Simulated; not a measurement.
System: Hg2, net charge 0, singlet state. 
Structure (B3LYP-D3(BJ)/def2-TZVP minimum search):
```
Hg
Hg 1 3.7467
```
Charge 0, spin multiplicity 1.

Total electronic energies in hartree. Correlated levels leave the core frozen unless marked. No spin-orbit coupling. Frozen are the shells of the preceding noble gas and the d and f shells that filled before the atom's block. Past Kr the def2 sets carry scalar-relativistic core potentials. CBS(X,Y): correlation extrapolated as X^-3; Hartree-Fock from the larger set. [CCSD(T)-MP2]/basis is that difference in the basis named.

| level | program | energy (Eh) |
|---|---|---|
| HF/def2-SVP | unnamed code | -305.09795 |
| HF/def2-QZVPP | unnamed code | -305.10651 |
| PBE/def2-TZVPD | unnamed code | -307.11441 |
| BLYP/def2-TZVPD | unnamed code | -307.01277 |
| r2SCAN-D4/def2-TZVPD | unnamed code + dftd4 | -307.17023 |
| PBE0/def2-TZVP | unnamed code | -307.03061 |
| PBE0/def2-TZVPD | unnamed code | -307.03063 |
| BHLYP-D3(BJ)/def2-TZVPD | unnamed code + dftd3 | -306.78547 |
| BHLYP-D4/def2-TZVPD | unnamed code + dftd4 | -306.78556 |
| HSE06-D3(BJ)/def2-TZVPD | unnamed code + dftd3 | -307.03140 |
| CAM-B3LYP-D3(BJ)/def2-TZVPD | unnamed code + dftd3 | -306.95335 |
| LC-wPBE-D3(BJ)/def2-TZVPD | unnamed code + dftd3 | -307.05391 |
| LC-wPBE-D4/def2-TZVPD | unnamed code + dftd4 | -307.05388 |
| wB97M-V/def2-TZVPD | unnamed code | -306.85821 |
| B2GP-PLYP-D3(BJ)/def2-TZVPD | unnamed code + dftd3 | -306.46755 |
| MP2/def2-SVP | unnamed code | -305.70343 |
| MP2/CBS(def2-TZVPPD,def2-QZVPPD) | unnamed code | -306.0680 |
| RI-MP2/def2-TZVPP | unnamed code | -305.98639 |
| RI-MP2/def2-TZVPPD | unnamed code | -305.98738 |
| RI-MP2/CBS(def2-TZVPPD,def2-QZVPPD) | unnamed code | -306.0679 |
| SCS-MP2/def2-SVP | unnamed code | -305.64122 |
| RI-MP2/CBS(def2-TZVPP,def2-QZVPP)+[CCSD(T)-MP2]/def2-TZVPP | unnamed code | -306.0218 |
| CCSD(T)/CBS(def2-TZVPPD,def2-QZVPPD) | unnamed code | -306.0166 |

Totals of different functionals don't rank their quality; only differences between species are comparable.
